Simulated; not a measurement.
Reaction (ligand exchange at the Si–C bond): `[SiH3]C1[SiH2][Te]1` + `[SiH3]C[SeH]` → `[SiH3]C[Se][SiH3]` + `C1[SiH2][Te]1`

Calculated with an electronic-structure code (gas phase, PBE0-D4/def2-TZVP geometries, no zero-point term in ΔE). CCSD(T)/CBS is the MP2 limit (def2-TZVPP, def2-QZVPP) plus CCSD(T) − MP2 in def2-TZVPP, frozen cores. Functionals use def2-TZVPP. B3LYP here is the variant with VWN-RPA as its local correlation; programs differ in this. def2 core potentials past Kr. For Se, Te outer-core shells are correlated without core-valence functions, which leaves a few kJ/mol of doubt a bond. Scalar relativity is left out up to krypton. Each species was taken in one conformer, which may not be the lowest.

Question: Is it downhill or uphill in electronic energy at CCSD(T)/CBS, and by how much? (An estimate is asked.)

Answer: The calculation gave: Downhill: ΔE = -0.40 eV.

Question: What do these levels give: PBE-D4, r2SCAN-D4, B3LYP-D4, ωB97X-V, B2PLYP, r2SCAN, HF/def2-TZVPP, SCS-MP2/def2-TZVPP, HF/def2-QZVPP, MP2/def2-QZVPP, SCS-MP2/def2-QZVPP, HF/CBS(def2)? (Estimate.)

Answer: Computed: PBE-D4 -0.46, r2SCAN-D4 -0.45, B3LYP-D4 -0.44, ωB97X-V -0.42, B2PLYP -0.43, r2SCAN -0.45, HF/def2-TZVPP -0.46, SCS-MP2/def2-TZVPP -0.38, HF/def2-QZVPP -0.45, MP2/def2-QZVPP -0.39, SCS-MP2/def2-QZVPP -0.39, HF/CBS(def2) -0.45 eV.

Largest T1 diagnostic among the species: 0.012.

In def2-TZVPP, CCSD(T) changes the Hartree–Fock value by +0.07 eV (the triples alone add +0.01 eV) and MP2 changes it by +0.08 eV.

Wall times of runs on species here (7 to 12 atoms): PBE-D4/def2-TZVPP single point (4 runs), 2.4 to 3.3 s each; B3LYP-D4/def2-TZVPP single point (4 runs), 3.4 to 6.5 s each; MP2/def2-QZVPP single point (4 runs), 12 to 32 s each; CCSD(T)/def2-TZVPP single point (4 runs), 52 s to 3.4 min each. They ran on 2 to 4 threads of various AMD EPYC and Arm Neoverse processors. The hosts were shared, so the times are rough. The program was a development build.
